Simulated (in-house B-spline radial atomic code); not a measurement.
# Binding energies in Ra²⁺

NIST's tabulated ground configuration is [Xe] 4f14 5d10 6s2 6p6; each binding energy is the energy of the ion with one electron taken from that subshell, relaxed, less that of the parent. Computed with a B-spline radial code for spherical atoms: Dirac-Hartree-Fock, average of configuration, Fermi nucleus of rms radius 5.7211 fm. Energies include first-order Breit, QED and recoil terms.

| subshell | X-ray name | binding energy (eV) | -ε (eV) | relaxation (eV) |
| --- | --- | --- | --- | --- |
| 1s | K | 103930 | 104659.9 | 100.1 |
| 2s | L1 | 19259.5 | 19404.1 | 59.6 |
| 2p1/2 | L2 | 18504.9 | 18654.3 | 65.1 |
| 2p3/2 | L3 | 15465.5 | 15575.1 | 59.8 |
| 3s | M1 | 4850.4 | 4901.3 | 33.1 |
| 3p1/2 | M2 | 4511 | 4562.6 | 34.6 |
| 3p3/2 | M3 | 3812.7 | 3853.8 | 31.7 |
| 3d3/2 | M4 | 3271.4 | 3313.1 | 35.3 |
| 3d5/2 | M5 | 3128.7 | 3167.3 | 34.3 |
| 4s | N1 | 1236.3 | 1255.0 | 14.5 |
| 4p1/2 | N2 | 1085.2 | 1103.5 | 14.6 |
| 4p3/2 | N3 | 905.9 | 920.7 | 13.0 |
| 4d3/2 | N4 | 662.4 | 676.4 | 13.2 |
| 4d5/2 | N5 | 629.1 | 642.1 | 12.7 |
| 4f5/2 | N6 | 308 | 320.9 | 13.2 |
| 4f7/2 | N7 | 300 | 312.5 | 13.0 |
| 5s | O1 | 278.2 | 284.0 | 5.0 |
| 5p1/2 | O2 | 220 | 225.3 | 4.7 |
| 5p3/2 | O3 | 181 | 185.3 | 4.1 |
| 5d3/2 | O4 | 93.27 | 96.69 | 3.43 |
| 5d5/2 | O5 | 87.68 | 90.84 | 3.25 |
| 6s | P1 | 54.94 | 55.86 | 0.79 |
| 6p1/2 | P2 | 37.39 | 38.18 | 0.71 |
| 6p3/2 | P3 | 31.22 | 31.75 | 0.51 |

Relaxation = -ε minus the binding energy without Breit, QED and recoil terms.

Emission lines follow as differences of binding energies, with λ = 12398.42 eV·Å / E:

| line | holes | energy (eV) | wavelength (Å) |
| --- | --- | --- | --- |
| K-L3 | 1s → 2p3/2 | 88464.3 | 0.14015 |
| K-L2 | 1s → 2p1/2 | 85424.9 | 0.14514 |
| K-M3 | 1s → 3p3/2 | 100117.1 | 0.12384 |
| L3-M5 | 2p3/2 → 3d5/2 | 12336.8 | 1.005 |
| L2-M4 | 2p1/2 → 3d3/2 | 15233.5 | 0.81389 |
| L1-M3 | 2s → 3p3/2 | 15446.8 | 0.80265 |
| L3-M1 | 2p3/2 → 3s | 10615.1 | 1.168 |
| L2-N4 | 2p1/2 → 4d3/2 | 17842.5 | 0.69488 |
| M5-N7 | 3d5/2 → 4f7/2 | 2828.7 | 4.3831 |
| M4-N6 | 3d3/2 → 4f5/2 | 2963.4 | 4.1838 |

Task: What screening constant σ does Moseley's law, E = (3/4)·13.6057 eV·(Z - σ)², need for K-L3?

Result: σ = -5.11.

Moseley's non-relativistic formula needs a falling, then negative, screening constant for heavy elements, because relativity binds the 1s electron more strongly than the formula allows.

Task: What does it cost to remove both a 4d3/2 and a 5s electron?

Result: 966.39 eV, which is 25.81 eV more than the two single binding energies together.

Task: What does it cost to remove both a 5p1/2 and a 6s electron?

Result: 289.33 eV, which is 14.41 eV more than the two single binding energies together.

Task: What does it cost to remove both a 4p3/2 and a 4d5/2 electron?

Result: 1569.1 eV, which is 34.06 eV more than the two single binding energies together.

Cost: 38 timed runs behind this took 1.4 to 1.9 s of wall time each (median 1.5 s), on one thread (processor not recorded).
